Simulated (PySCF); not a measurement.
Series N+XY, Y = methyl, computed as singlets and as triplets. Isolated molecules, 0 K electronic values unless said otherwise. One relaxed conformer stands for each flexible species; it need not be the lowest. Strings in code marks are SMILES.

All values below come from PBE-D3(BJ)/def2-TZVP // B3LYP-D3(BJ)/def2-TZVP run with PySCF. 

```
species                                                                                                                      highest occupied spin orbital (eV)
---------------------------------------------------------------------------------------------------------------------------  ----------------------------------
X = methyl, multiplicity 3 (`[N+](C)C` (triplet; the order of the spin states depends on the level))                                                     -13.13
X = cyano, multiplicity 3 (`C[N+]C#N` (lower triplet))                                                                                                   -14.43
X = ethynyl, multiplicity 3 (`C#C[N+]C` (lower triplet))                                                                                                 -12.69
X = mercapto, multiplicity 1 (`C[N+]S` (lower singlet; C–N–S–H torsion 0°))                                                                                   –
X = mercapto, multiplicity 3 (`C[N+]S` (excited triplet; C–N–S–H torsion 106°))                                                                          -12.36
X = vinyl, multiplicity 3 (`C(=C)[N+]C` (triplet; the order of the spin states depends on the level; C–C–N–C torsion 180°))                          (withheld)
X = formyl, multiplicity 1 (`C[N+]C=O` (singlet; the order of the spin states depends on the level; C–N–C–O torsion 87°))                                     –
X = formyl, multiplicity 3 (`C[N+]C=O` (triplet; the order of the spin states depends on the level; C–N–C–O torsion 0°))                                 -14.00
```

Q: Fill in the missing entries.

A: 
- X = vinyl, multiplicity 3 (`C(=C)[N+]C` (triplet; the order of the spin states depends on the level; C–C–N–C torsion 180°)), highest occupied spin orbital (eV): -11.86
